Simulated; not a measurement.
C$_{2}$H$_{7}$FGaN (`C[NH][GaH][CH2]F`). Total charge 0; spin multiplicity 1.

```csv
atom,x (Å),y (Å),z (Å)
C1,0.3353,-0.9696,1.5444
N2,1.1547,-0.2676,0.5814
Ga3,0.6583,0.6475,-0.9005
C4,-1.2665,0.7801,-1.3889
F5,-2.1049,0.1208,-0.4902
H6,-0.7161,-0.8890,1.2687
H7,0.5826,-2.0371,1.5945
H8,0.4439,-0.5572,2.5551
H9,2.1386,-0.3136,0.7955
H10,1.8011,1.3026,-1.7447
H11,-1.4438,0.3548,-2.3832
H12,-1.5832,1.8283,-1.4322
```

What are the harmonic wavenumbers in cm⁻¹ at PBE0-D4/def2-TZVP (finite differences of forces, unscaled)? (An estimate is asked.)

The program gave: 49, 111, 142, 155, 212, 332, 418, 535, 553, 607, 651, 690, 1046, 1098, 1139, 1154, 1250, 1286, 1406, 1457, 1462, 1491, 1513, 1981, 3006, 3030, 3048, 3079, 3140, 3616.

Is this a minimum?

Yes, all 30 modes are real.

Give the ideal-gas thermochemistry at 298.15 K and 1 bar (rigid rotor, harmonic oscillator; point group Cs, symmetry number 1).

Zero-point energy 237.2 kJ/mol; H(298) − E = 260.3 kJ/mol; entropy 369.5 J/(mol·K), of which translation 169.9, rotation 114.8, vibration 84.8; G(298) − E = 150.1 kJ/mol. Modes under 100 cm⁻¹ are hindered rotations or soft bends, so the harmonic entropy is rough.

Rotational constants (cm⁻¹)?

0.12, 0.08985, 0.05238.

Wall times of runs on this molecule (12 atoms): PBE0-D4/def2-TZVP relaxation, 31 s; PBE0-D4/def2-TZVP vibrational analysis, 5.5 min. They ran on 4 threads of Arm Neoverse V2 (where recorded). Some hosts were shared, so the times are rough. The program was a development build.
